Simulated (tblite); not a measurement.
Species: C7H8P (charge -1).
SMILES with atom numbers: `[CH2:1]=[CH:2][c:3]1[cH:4][p-:5][cH:6][c:7]1[CH3:8]` (hydrogens: H9, H10 on C1; H11 on C2; H12 on C4; H13 on C6; H14, H15, H16 on C8)
Bond orders are those of one Lewis drawing.

Computed with GFN2-xTB (tblite), gas phase: L-BFGS steps from a force-field or distance-geometry start until the largest atomic force falls under 0.01 eV/Å.

Step 4: E = -591.5773 eV
```
atom  x, y, z in Å  |  force x, y, z in eV/Å
C1      2.6639    0.0373    0.2022    0.024  -0.096   0.034
C2      1.4226   -0.4600    0.2338   -0.109   0.211  -0.043
C3      0.2677    0.3379   -0.0658    0.000   0.256  -0.052
C4      0.3513    1.6914   -0.4189    0.087   0.120   0.001
P5     -1.1724    2.4287   -0.7256   -0.021   0.426  -0.123
C6     -1.9571    0.9153   -0.3908   -0.422  -0.214   0.075
C7     -1.0842   -0.0951   -0.0515   -0.105   0.187  -0.064
C8     -1.5057   -1.4991    0.2676    0.069   0.280  -0.081
H9      2.8247    1.0700   -0.0561    0.128  -0.079   0.033
H10     3.5429   -0.5382    0.4293    0.119  -0.177   0.045
H11     1.2552   -1.5029    0.4987    0.070   0.087  -0.009
H12     1.2512    2.2898   -0.5031   -0.046  -0.207   0.038
H13    -3.0472    0.8643   -0.4565    0.325  -0.312   0.092
H14    -1.5104   -1.6745    1.3452    0.034  -0.077   0.048
H15    -0.8027   -2.1803   -0.2049   -0.084  -0.280   0.028
H16    -2.5076   -1.6757   -0.1148   -0.071  -0.124  -0.021
```

Step 5: E = -591.6067 eV
```
atom  x, y, z in Å  |  force x, y, z in eV/Å
C1      2.6701    0.0298    0.2050   -0.038  -0.038   0.016
C2      1.4209   -0.4498    0.2330   -0.115   0.156  -0.049
C3      0.2622    0.3522   -0.0701    0.056   0.055   0.034
C4      0.3425    1.7034   -0.4205    0.111   0.163  -0.028
P5     -1.1792    2.4548   -0.7341   -0.003  -0.020   0.012
C6     -1.9612    0.9296   -0.3911   -0.245  -0.209   0.058
C7     -1.0927   -0.0826   -0.0537    0.157  -0.032  -0.041
C8     -1.5038   -1.4976    0.2657    0.031   0.241  -0.088
H9      2.8312    1.0612   -0.0532    0.196  -0.013   0.021
H10     3.5509   -0.5494    0.4321   -0.025  -0.127   0.023
H11     1.2619   -1.4953    0.4976   -0.037   0.124  -0.023
H12     1.2570    2.2785   -0.5005   -0.075  -0.097   0.011
H13    -3.0420    0.8371   -0.4501    0.099  -0.131   0.037
H14    -1.5076   -1.6789    1.3470    0.029  -0.003  -0.085
H15    -0.8091   -2.2016   -0.2027   -0.146   0.002   0.076
H16    -2.5086   -1.6824   -0.1157    0.004  -0.071   0.027
```

Step 6: E = -591.6131 eV
```
atom  x, y, z in Å  |  force x, y, z in eV/Å
C1      2.6713    0.0275    0.2060   -0.039  -0.003   0.006
C2      1.4186   -0.4450    0.2321   -0.022   0.093  -0.026
C3      0.2613    0.3566   -0.0707    0.059   0.103   0.016
C4      0.3415    1.7090   -0.4214   -0.001   0.035  -0.006
P5     -1.1811    2.4599   -0.7357   -0.037  -0.135   0.045
C6     -1.9643    0.9301   -0.3902   -0.063  -0.100   0.031
C7     -1.0925   -0.0789   -0.0553    0.147  -0.097  -0.027
C8     -1.5029   -1.4940    0.2640    0.000   0.131  -0.053
H9      2.8360    1.0588   -0.0521    0.205  -0.016   0.023
H10     3.5523   -0.5542    0.4331   -0.083  -0.109   0.014
H11     1.2629   -1.4914    0.4969   -0.074   0.128  -0.027
H12     1.2575    2.2743   -0.4997    0.012   0.002  -0.006
H13    -3.0399    0.8282   -0.4480   -0.029  -0.103   0.021
H14    -1.5065   -1.6800    1.3460    0.026   0.035  -0.110
H15    -0.8131   -2.2068   -0.2009   -0.130   0.063   0.063
H16    -2.5087   -1.6851   -0.1154    0.028  -0.027   0.035
```

Problem. Estimate the geometry and energy of step 7. (The exact step hangs on the optimiser's Hessian estimate; all steps are aligned on step 6, rigid shifts and turns removed.)

Solution. E = -591.6197 eV, largest force 0.207 eV/Å
```
atom  x, y, z in Å  |  force x, y, z in eV/Å
C1      2.6719    0.0252    0.2070    0.035   0.040  -0.001
C2      1.4164   -0.4385    0.2308    0.044   0.027  -0.001
C3      0.2615    0.3637   -0.0711    0.033   0.040   0.011
C4      0.3401    1.7148   -0.4223   -0.061  -0.012   0.002
P5     -1.1842    2.4620   -0.7364   -0.091  -0.177   0.057
C6     -1.9677    0.9287   -0.3886    0.136  -0.030   0.012
C7     -1.0898   -0.0765   -0.0575    0.073  -0.065  -0.028
C8     -1.5022   -1.4882    0.2615   -0.027  -0.032  -0.003
H9      2.8451    1.0558   -0.0505    0.200  -0.019   0.024
H10     3.5519   -0.5613    0.4344   -0.141  -0.087   0.004
H11     1.2623   -1.4847    0.4956   -0.110   0.110  -0.027
H12     1.2586    2.2704   -0.4991    0.069   0.091  -0.021
H13    -3.0387    0.8170   -0.4454   -0.136  -0.079   0.008
H14    -1.5048   -1.6803    1.3426    0.021   0.074  -0.085
H15    -0.8196   -2.2108   -0.1980   -0.071   0.085   0.019
H16    -2.5082   -1.6883   -0.1145    0.026   0.034   0.029
```

The energy changes by -0.0066 eV. The first-order estimate −F·Δx gives -0.0091 eV and the mean of the old and new forces, exact on a quadratic surface, -0.0066 eV. The step makes an angle of 45° with the force vector and moves no atom by more than 0.012 Å.

The cost below is that of the whole relaxation. The run took 0.28 s wall on one thread of an Arm Neoverse V2, no GPU, shared host with 48 logical CPUs at a one-minute load of 14.
